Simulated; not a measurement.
Reaction (ligand exchange at the Si–C bond): `CNC(=O)[SiH2]Cl` + `N[SiH2]N` → `N[SiH2]N[SiH2]Cl` + `CNC=O`

Calculated with an electronic-structure code (gas phase, PBE0-D4/def2-TZVP geometries, no zero-point term in ΔE). CCSD(T)/CBS adds triple-zeta CCSD(T) − MP2 to the extrapolated MP2 energy (def2 sets, frozen cores). This one scheme is used for every species. Functionals use def2-TZVPP. One conformer a species, not always the lowest.

`CNC(=O)[SiH2]Cl`:

Cartesian coordinates in Å:
```
C 1.461 1.468 -0.083
N 0.565 0.369 -0.348
C -0.366 -0.047 0.530
O -0.557 0.446 1.632
Si -1.508 -1.507 0.099
Cl -1.081 -2.247 -1.787
H 1.331 2.266 -0.818
H 1.227 1.856 0.907
H 2.503 1.138 -0.098
H 0.626 -0.119 -1.226
H -1.293 -2.588 1.084
H -2.908 -1.035 0.108
```

`N[SiH2]N`:

Cartesian coordinates in Å:
```
N -1.024 0.045 -1.038
Si -0.249 0.070 0.487
N 1.429 -0.159 0.247
H -0.773 0.691 -1.769
H -1.975 -0.272 -1.123
H -0.975 -0.978 1.263
H -0.318 1.343 1.263
H 2.096 0.238 0.887
H 1.789 -0.977 -0.216
```

`N[SiH2]N[SiH2]Cl`:

Cartesian coordinates in Å:
```
N -1.503 1.474 -0.697
Si -0.574 0.846 0.593
N -0.157 -0.809 0.305
Si 1.401 -1.449 0.036
Cl 2.042 -1.196 -1.917
H -1.133 1.553 -1.631
H -2.233 2.143 -0.523
H -1.434 1.015 1.793
H 0.747 1.493 0.825
H -0.929 -1.415 0.061
H 2.385 -0.745 0.882
H 1.388 -2.910 0.273
```

`CNC=O`:

Cartesian coordinates in Å:
```
C -0.531 -0.949 0.250
N 0.264 0.240 0.422
C 0.533 1.096 -0.587
O 0.155 0.975 -1.729
H 0.039 -1.847 0.503
H -1.433 -0.918 0.865
H -0.821 -1.001 -0.799
H 0.638 0.457 1.330
H 1.156 1.947 -0.254
```

| species | B2PLYP energy (Eh) |
| --- | --- |
| `CNC(=O)[SiH2]Cl` | -959.24845 |
| `N[SiH2]N` | -402.51572 |
| `N[SiH2]N[SiH2]Cl` | -1152.66814 |
| `CNC=O` | -209.12645 |

(1) Work out ΔE.

Largest T1 diagnostic among the species: 0.015.

Results:

(1) ΔE = (-1152.66814) + (-209.12645) − (-959.24845) − (-402.51572) = -0.03042 Eh = -79.9 kJ/mol. CCSD(T)/CBS gives -79.7 kJ/mol.

In def2-TZVPP, CCSD(T) changes the Hartree–Fock value by +14.9 kJ/mol (the triples alone add +3.2 kJ/mol) and MP2 changes it by +12.6 kJ/mol. From PBE to PBE0 (25 % exact exchange), in def2-TZVPP and without D4, ΔE moves by −8.2 kJ/mol.

Wall-clock times of runs on species here (9 to 12 atoms): PBE0-D4/def2-TZVPP single point (4 runs), 2.5 to 4.7 s each on 2 to 4 threads, plus one NVIDIA H100 GPU for one of the runs; PBE0-D4/def2-TZVP relaxation (4 runs), 12 s to 3 min each on 2 to 4 threads, plus one NVIDIA H100 GPU for one of the runs; CCSD(T)/def2-TZVPP single point (4 runs), 3.8 s to 4.6 min each on 2 to 4 threads, plus one NVIDIA H100 GPU for 2 of the runs; PBE0-D4/def2-TZVP vibrational analysis (2 runs), 53 to 94 s each on 2 threads. They ran on AMD EPYC 7R13 or Arm Neoverse V1. The hosts and some GPUs were shared with other jobs. The program was a development build.
